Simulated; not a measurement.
Reactions of `CS[SiH](N)Cl`.

Calculated with an electronic-structure code (gas phase, PBE0-D4/def2-TZVP geometries, no zero-point term in ΔE). CCSD(T)/CBS adds triple-zeta CCSD(T) − MP2 to the extrapolated MP2 energy (def2 sets, frozen cores). This one scheme is used for every species. Functionals use def2-TZVPP. Elements past krypton have def2 core potentials. For Sn outer-core shells are correlated without core-valence functions, which leaves a few kJ/mol of doubt a bond. Each species was taken in one conformer, which may not be the lowest.

```json
{"reaction": "`CS[SiH](N)Cl` + `C[SiH2]B(F)F` → `CS[SiH](F)Cl` + `C[SiH2]B(N)F`", "ωB97X-V (kJ/mol)": "-50", "HF/CBS(def2) (kJ/mol)": "-49", "PBE0-D4 (kJ/mol)": "-51", "MP2/CBS(def2) (kJ/mol)": "-51", "CCSD(T)/CBS(def2) (kJ/mol)": "-51"}
{"reaction": "`CS[SiH](N)Cl` + `[OH][SnH2][SH]` → `C[O][SnH2][SH]` + `N[SiH](S)Cl`", "ωB97X-V (kJ/mol)": "48", "HF/CBS(def2) (kJ/mol)": "38", "PBE0-D4 (kJ/mol)": "52", "MP2/CBS(def2) (kJ/mol)": "58", "CCSD(T)/CBS(def2) (kJ/mol)": "51"}
{"reaction": "`CS[SiH](N)Cl` + `BSC(=C)[SiH3]` → `CS[SiH](N)[SiH3]` + `BSC(=C)Cl`", "ωB97X-V (kJ/mol)": "177", "HF/CBS(def2) (kJ/mol)": "201", "PBE0-D4 (kJ/mol)": "168", "MP2/CBS(def2) (kJ/mol)": "192", "CCSD(T)/CBS(def2) (kJ/mol)": "183"}
{"reaction": "`CS[SiH](N)Cl` + `C=N` → `C=N[SiH](N)Cl` + CH₃SH", "ωB97X-V (kJ/mol)": "13", "HF/CBS(def2) (kJ/mol)": "-2", "PBE0-D4 (kJ/mol)": "19", "MP2/CBS(def2) (kJ/mol)": "17", "CCSD(T)/CBS(def2) (kJ/mol)": "15"}
{"reaction": "`CS[SiH](N)Cl` + `CC(C)S` → `CSC(C)C` + `N[SiH](S)Cl`", "ωB97X-V (kJ/mol)": "-6", "HF/CBS(def2) (kJ/mol)": "-4", "PBE0-D4 (kJ/mol)": "-6", "MP2/CBS(def2) (kJ/mol)": "-7", "CCSD(T)/CBS(def2) (kJ/mol)": "-6"}
{"reaction": "`CS[SiH](N)Cl` + H–F → `N[SiH](F)Cl` + CH₃SH", "ωB97X-V (kJ/mol)": "-90", "HF/CBS(def2) (kJ/mol)": "-120", "PBE0-D4 (kJ/mol)": "-75", "MP2/CBS(def2) (kJ/mol)": "-76", "CCSD(T)/CBS(def2) (kJ/mol)": "-83"}
```

Largest T1 diagnostic: 0.014, for `BSC(=C)[SiH3]`.

Wall-clock times of runs on species here (2 to 15 atoms): PBE0-D4/def2-TZVPP single point (17 runs), 0.15 to 4.6 s each on 2 to 4 threads, plus one NVIDIA H100 GPU for one of the runs; PBE0-D4/def2-TZVP vibrational analysis (13 runs), 1.2 s to 4.4 min each on 2 to 4 threads. They ran on various AMD EPYC, Arm Neoverse and Intel Xeon processors (where recorded). Some hosts and some GPUs were shared with other jobs. The program was a development build.
